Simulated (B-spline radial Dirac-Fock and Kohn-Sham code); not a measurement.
# What relativity does to the binding energies of Cf⁴⁷⁺

System: Cf⁴⁷⁺, 1s2 2s2 2p6 3s2 3p6 3d10 4s2 4p6 4d10 4f5.

Both columns are ΔSCF binding energies of the configuration average from a B-spline atomic structure program: non-relativistic Hartree-Fock with a point nucleus, and Dirac-Fock with a finite nucleus and the Coulomb interaction alone, averaged over the two j levels with weights 2j+1.

```csv
shell,Hartree-Fock (eV),Dirac-Fock (eV),shift (eV),shift (%)
1s,117290.8,138003.1,+20712.27,+17.66
2s,22478.4,28287.0,+5808.59,+25.84
2p,21833.1,23868.0,+2034.97,+9.32
3s,7339.5,8890.2,+1550.62,+21.13
3p,7025.3,7641.2,+615.89,+8.77
3d,6448.8,6445.3,-3.45,-0.05
4s,3238.7,3738.9,+500.19,+15.44
4p,3088.3,3295.6,+207.28,+6.71
4d,2812.3,2828.6,+16.32,+0.58
4f,2469.5,2439.7,-29.75,-1.20
```

Relativity binds 1s, 2s, 2p, 3s, 3p, 4s, 4p, 4d more strongly, among those listed most of all 2s in relative terms, and 3d, 4f more weakly, because the contracted s and p shells screen the nucleus better.

Values without a named source are computed, but for edge energies of neutral atoms, which are taken from tables.
